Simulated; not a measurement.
Values are calculated unless marked as measured or tabulated.
Pa22+, 69 electrons, occupied as [Xe] 4f14 5d1. Level of theory: scalar-relativistic Kohn-Sham, LB94 model potential, spin-polarised, spherical densities, finite nucleus; open shells are filled with parallel spins first (spin-orbit coupling, left out, can overturn this in heavy ions); Fermi nuclear charge, rms radius 5.6995 fm (a radial shooting solver on a logarithmic mesh with Libxc functionals).

X-ray form factor f0, the Fourier transform of the density (f0(0) = 69):

sin(theta)/lambda (1/angstrom),f0 (electrons)
0.05,68.814
0.1,68.262
0.15,67.361
0.2,66.141
0.25,64.638
0.3,62.895
0.4,58.881
0.5,54.478
0.6,50.019
0.8,41.801
1,35.063
1.25,28.553
1.5,23.633
2,17.328

Timing: the calculation behind this took 0.27 s of wall time on one thread (processor not recorded).
